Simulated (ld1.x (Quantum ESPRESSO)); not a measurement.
Building the PAW potential for lawrencium (Lr) (PBE, scalar-relativistic).

Lr (Z = 103), PAW, made with ld1.x (Quantum ESPRESSO) 7.5 (PBE, scalar-relativistic). Core [Xe] 4f14 5d10, reference 5f14 6s2 6p6 6d0 7s2 7p0 (charge +1). Waves: 6s (bound): rcut 1.50, rcutus 1.60 bohr; 7s (bound): rcut 1.50, rcutus 1.60 bohr; 6p (bound): rcut 1.95, rcutus 2.65 bohr; 7p (bound, empty): rcut 1.95, rcutus 2.65 bohr; 6d (bound, empty): rcut 3.55, rcutus 4.10 bohr; 6d channel at -0.3 Ry: rcut 3.55, rcutus 4.10 bohr; 5f (bound): rcut 0.80, rcutus 1.05 bohr; 5f channel at 0.3 Ry: rcut 0.80, rcutus 1.05 bohr. Local part: all-electron potential smoothed inside 2.25 bohr (lloc = -2). Core correction: Bessel-smoothed model core inside 0.85 bohr. Augmentation charge: BESSEL, radius 0.80 bohr.

All-electron outer shells of the reference configuration (PBE, scalar-relativistic, ld1.x):

| shell | level (eV) | outermost node (bohr) | outermost maximum (bohr) |
| --- | --- | --- | --- |
| 5p | -327.28 | 0.34 | 0.58 |
| 5d | -166.00 | 0.36 | 0.64 |
| 6s | -79.08 | 0.62 | 1.07 |
| 6p | -37.73 | 0.72 | 1.32 |
| 5f | -19.72 | 0.35 | 0.76 |
| 7s | -11.47 | 1.40 | 2.76 |
| 6d | -8.02 | 0.86 | 1.99 |
| 7p | -5.94 | 1.83 | 3.92 |

What the tests gave:

```
Configuration tests                       : test run stopped at test 1 of 7 (negative rho)
Lowest eigenvalue of the overlap operator : -0.02 (d channel); it is negative, so in a basis up to 400 Ry S is not positive definite and the file is unfit for use
```

The ghost test of this file was not conclusive. Its overlap operator is not positive definite in a basis up to 400 Ry (lowest eigenvalue d -0.02), so the file is unfit for use: the generalised eigenproblem breaks down once the basis is large enough, and its test numbers describe a broken file.

Generation and tests took about 2.3 s on one core of a shared server CPU.
